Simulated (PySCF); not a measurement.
## Structure revision by computed shifts

A compound C6H6OP2 gives the data below (simulated from a calculation) and was assigned the structure `CC(=O)c1ccpcp1`.

¹³C{¹H} NMR (computed): δ 202.9 (CH), 202.7 (CH), 185.1 (C), 173.3 (CH), 137.0 (C), 32.5 (CH3).

¹H NMR (500 MHz, computed): δ 11.11 (m, 1H), 10.51 (m, 1H), 9.58 (m, 1H), 3.62 (m, 3H).

All values are calculated (PySCF 2.14): σ from GIAO-PBE0/pcSseg-1, coordinates at the GFN2-xTB level. One conformer, non-relativistic Hamiltonian, no solvent, fast rotation and ring inversion assumed for equivalent nuclei.

References, each an isolated molecule treated in the same way: ¹H and ¹³C vs TMS.

(1) Compare with the shifts computed for the proposed structure, pairing carbons in order of shift.

(2) Which isomer fits?

Results:

(1) Structure with atom numbers: `[CH3:1][C:2](=[O:3])[c:4]1[cH:5][cH:6][p:7][cH:8][p:9]1`. Each H is labelled by its parent atom.

| atom | computed for proposal | given list | difference |
| --- | --- | --- | --- |
| C2 | 203.7 | 202.9 | +0.8 |
| C8 | 200.9 | 202.7 | -1.8 |
| C4 | 170.7 | 185.1 | -14.4 |
| C6 | 161.7 | 173.3 | -11.6 |
| C5 | 138.4 | 137.0 | +1.4 |
| C1 | 26.6 | 32.5 | -5.9 |

The rms difference is 8.0 ppm and the largest -14.4 ppm at C4 (substituted aromatic carbon). The carbon types in order of shift don't match either: C, CH, C, CH, CH, CH3 for the proposal against CH, CH, C, CH, C, CH3 in the data. The proposal doesn't fit.

(2) `Cc1pcpcc1C=O`.

- δC 202.7: aldehyde carbonyl carbon; the double bond to the heteroatom, with no lone-pair donor beside it, deshields it most.
- δC 185.1, 137.0: substituted aromatic carbon.
- δH 11.11, 9.58: hydrogen on an aromatic CH.
- δH 10.51: hydrogen on an aldehyde carbonyl carbon; the C=O anisotropy and electron withdrawal place aldehyde protons far downfield.

Other isomers checked: CC(=O)c1pcccp1 (rms 9.9 ppm); Cc1cpcc(C=O)p1 (rms 15.2 ppm).

The shifts were computed for this structure.

Splittings by ³¹P in the carbon and heteronuclear signals aren't shown, as no couplings were computed. Shifts are as computed. Against solution values, carbons near 30 ppm lie about +3 ppm off and those near 130 ppm about +5 ppm. Of 1211 compounds with measured shifts, 218 miss one by over three times the rms of a fit or turn the order of signals round; such compounds aren't used in these exercises. No couplings were computed; multiplicities are counted from neighbouring protons, with m where these are inequivalent, close in shift, in a saturated or five-membered ring or joined by F or P, and br s for small geminal =CH2 splittings.

Timing: 4 timed runs behind this (PBE0/pcSseg-1 NMR shielding; inputs of 15 atoms) took 38 s to 2 min of wall time each, on one thread of Arm Neoverse V1 or Arm Neoverse V2 (where recorded). Some hosts were shared, so the times are rough.
